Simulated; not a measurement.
An input meant for Nb5O18H11, a hydroxylated oxide cluster (charge 0, singlet).

```yaml
crystal:
  periodic: [false, false, false]
  atoms:
    - {symbol: Nb, position_ang: [1.335552, 1.090779, -0.356520]}
    - {symbol: Nb, position_ang: [-1.852177, 0.680627, 2.166942]}
    - {symbol: Nb, position_ang: [2.851835, -0.433718, -2.521667]}
    - {symbol: Nb, position_ang: [-0.704300, -0.847499, -1.757630]}
    - {symbol: Nb, position_ang: [1.048406, -0.468837, 2.697084]}
    - {symbol: O, position_ang: [-0.770126, -2.541850, -0.899173]}
    - {symbol: O, position_ang: [-0.046390, 0.952270, -1.788226]}
    - {symbol: O, position_ang: [-0.369475, -1.240223, -3.561247]}
    - {symbol: O, position_ang: [-0.336706, -0.214603, 0.357094]}
    - {symbol: O, position_ang: [-2.611841, -0.449853, -1.650421]}
    - {symbol: O, position_ang: [0.057138, 1.436359, 2.752545]}
    - {symbol: O, position_ang: [-2.954738, 1.300125, 3.559577]}
    - {symbol: O, position_ang: [-1.638364, 2.370859, 1.046885]}
    - {symbol: O, position_ang: [-3.104758, -0.050044, 0.990465]}
    - {symbol: O, position_ang: [0.973677, -2.163250, 1.639619]}
    - {symbol: O, position_ang: [0.710797, 2.726294, 0.277756]}
    - {symbol: O, position_ang: [2.178238, -0.490923, -4.356533]}
    - {symbol: O, position_ang: [4.323519, -1.306126, -2.324019]}
    - {symbol: O, position_ang: [-0.933715, -0.741981, 2.985072]}
    - {symbol: O, position_ang: [2.037273, -0.653938, 4.088584]}
    - {symbol: O, position_ang: [2.832233, 1.259857, -1.527092]}
    - {symbol: O, position_ang: [1.517460, -1.059912, -1.361201]}
    - {symbol: O, position_ang: [2.088203, 0.396784, 1.258172]}
    - {symbol: H, position_ang: [-0.323887, -2.890007, -0.097294]}
    - {symbol: H, position_ang: [2.628247, -0.863184, -5.137857]}
    - {symbol: H, position_ang: [0.393798, -0.958692, -4.132701]}
    - {symbol: H, position_ang: [0.009239, -1.102537, 0.686317]}
    - {symbol: H, position_ang: [-3.026772, 0.265072, -2.168597]}
    - {symbol: H, position_ang: [0.457140, 2.207631, 2.292153]}
    - {symbol: H, position_ang: [-2.799977, 1.296383, 4.521709]}
    - {symbol: H, position_ang: [-2.392727, 2.595326, 0.470483]}
    - {symbol: H, position_ang: [-3.063981, -0.310494, 0.023570]}
    - {symbol: H, position_ang: [1.800748, -2.561428, 1.305417]}
    - {symbol: H, position_ang: [-0.313567, 2.770722, 0.520743]}
basis:
  gaussian: {orbitals: def2-mTZVP, fitting: {mean_field: def2-universal-jkfit}, nuclear_model: gaussian}
magnetization: {spin_polarized: true, initial_magnetization: 4}
hamiltonian: {xc: {name: revPBE}, dispersion: d3bjatm}
scf: {lower_state_search: light}
output: {forces: true}
```

```sh
$ dft run in.yaml --threads 2 --pin off --events-out ev --progress --plain --max-ram 31744MiB --backend cuda --devices 0, --max-vram 18GiB
```

Shortened log:

```
Functional definition: revPBE
2859 factors; integrals over basis functions are off by at most 9.3e-1 eV
mean field evaluation 1: about -44719.2622 eV, gradient 1.7e2 eV
mean field evaluation 2: about -43507.2047 eV, gradient 5.4e2 eV
mean field evaluation 4: about -43942.1819 eV, gradient 3.4e2 eV
mean field evaluation 8: about -44812.0302 eV, gradient 6.9e-1 eV
mean field evaluation 16: about -44812.0830 eV, gradient 4.2e-4 eV
mean field evaluation 32: about -44810.1872 eV, gradient 1.8e1 eV
mean field evaluation 64: about -44812.0677 eV, gradient 1.5e0 eV
mean field evaluation 96: about -44811.7690 eV, gradient 5.6e-1 eV
mean field evaluation 128: about -44812.0374 eV, gradient 1.7e0 eV
mean field -44812.08301796 eV, -1646.8136761893 hartree, gradient 2.9e-6 eV, S^2 6.008717; 10 other end points of the search recorded, 0 dependent functions left out
reference -44812.08321713 eV, -1646.8136835086 hartree; 112, 108 occupied and 518, 522 virtual orbitals, 2859 factors
Total energy: -44815.90625522 eV, -1646.9541775669 hartree
Atom 0 at     1.335552     1.090779    -0.356520 Å, force     0.788534    -0.636312    -0.350677 eV/Å
Atom 1 at    -1.852177     0.680627     2.166942 Å, force     0.181157     0.440700    -0.646591 eV/Å
Atom 2 at     2.851835    -0.433718    -2.521667 Å, force    -0.229446     0.693928    -1.789237 eV/Å
Atom 3 at    -0.704300    -0.847499    -1.757630 Å, force     0.172830    -1.442762     0.833759 eV/Å
Atom 4 at     1.048406    -0.468837     2.697084 Å, force    -0.867170     1.265743    -0.475429 eV/Å
Atom 5 at    -0.770126    -2.541850    -0.899173 Å, force    -0.070543    -1.125926     0.473475 eV/Å
Atom 6 at    -0.046390     0.952270    -1.788226 Å, force     0.138927     1.314154    -0.866768 eV/Å
Atom 7 at    -0.369475    -1.240223    -3.561247 Å, force     0.153910    -0.027880    -1.746841 eV/Å
Atom 8 at    -0.336706    -0.214603     0.357094 Å, force    -0.494836    -0.064742     1.000623 eV/Å
Atom 9 at    -2.611841    -0.449853    -1.650421 Å, force    -1.154665     0.448121     0.041547 eV/Å
Atom 10 at     0.057138     1.436359     2.752545 Å, force     0.106962     0.527616     0.288722 eV/Å
Atom 11 at    -2.954738     1.300125     3.559577 Å, force    -0.618173     0.238052     0.712561 eV/Å
Atom 12 at    -1.638364     2.370859     1.046885 Å, force    -0.112521     0.567717    -0.207606 eV/Å
Atom 13 at    -3.104758    -0.050044     0.990465 Å, force    -0.780603    -0.465644    -0.494616 eV/Å
Atom 14 at     0.973677    -2.163250     1.639619 Å, force     0.001911    -1.369818    -0.691963 eV/Å
Atom 15 at     0.710797     2.726294     0.277756 Å, force    -0.501528     1.471966     0.457546 eV/Å
Atom 16 at     2.178238    -0.490923    -4.356533 Å, force    -0.236870     0.093172    -0.703403 eV/Å
Atom 17 at     4.323519    -1.306126    -2.324019 Å, force     2.111148    -1.014109     0.390139 eV/Å
Atom 18 at    -0.933715    -0.741981     2.985072 Å, force    -0.164974    -0.810498     0.447053 eV/Å
Atom 19 at     2.037273    -0.653938     4.088584 Å, force     1.600225    -0.416555     2.317533 eV/Å
Atom 20 at     2.832233     1.259857    -1.527092 Å, force     0.485644     0.959752     0.431994 eV/Å
Atom 21 at     1.517460    -1.059912    -1.361201 Å, force    -1.471896    -0.389589     0.782390 eV/Å
Atom 22 at     2.088203     0.396784     1.258172 Å, force     0.762331    -0.220096     0.154531 eV/Å
Atom 23 at    -0.323887    -2.890007    -0.097294 Å, force    -0.087851     0.110782    -0.161392 eV/Å
Atom 24 at     2.628247    -0.863184    -5.137857 Å, force     0.012132     0.007238     0.132896 eV/Å
Atom 25 at     0.393798    -0.958692    -4.132701 Å, force    -0.056714    -0.183341     0.201547 eV/Å
Atom 26 at     0.009239    -1.102537     0.686317 Å, force    -0.076015     0.362722    -0.362682 eV/Å
Atom 27 at    -3.026772     0.265072    -2.168597 Å, force    -0.030193    -0.108309    -0.063024 eV/Å
Atom 28 at     0.457140     2.207631     2.292153 Å, force    -0.049800    -0.247774     0.047585 eV/Å
Atom 29 at    -2.799977     1.296383     4.521709 Å, force     0.078083    -0.029360     0.003958 eV/Å
Atom 30 at    -2.392727     2.595326     0.470483 Å, force     0.022167    -0.105927    -0.010231 eV/Å
Atom 31 at    -3.063981    -0.310494     0.023570 Å, force     0.113256     0.140382     0.146987 eV/Å
Atom 32 at     1.800748    -2.561428     1.305417 Å, force     0.074420     0.093955    -0.112610 eV/Å
Atom 33 at    -0.313567     2.770722     0.520743 Å, force     0.200160    -0.077358    -0.181773 eV/Å
Dipole moment:    -0.578670     0.285978    -0.551470 e Å
```

In this input the spin is set far too high (4 unpaired electrons typed, 0 in the singlet as meant). Self-consistency was reached. The result belongs to that input, not to the species as meant.

In the def2 sets Nb takes a core potential; there is no spin–orbit coupling.

Run time: the calculation behind this (34 atoms in its input) took 47 s of wall time on one NVIDIA H100 GPU, with 2 threads of AMD EPYC 7R13. The host and GPU were shared with other jobs. The program was a development build.
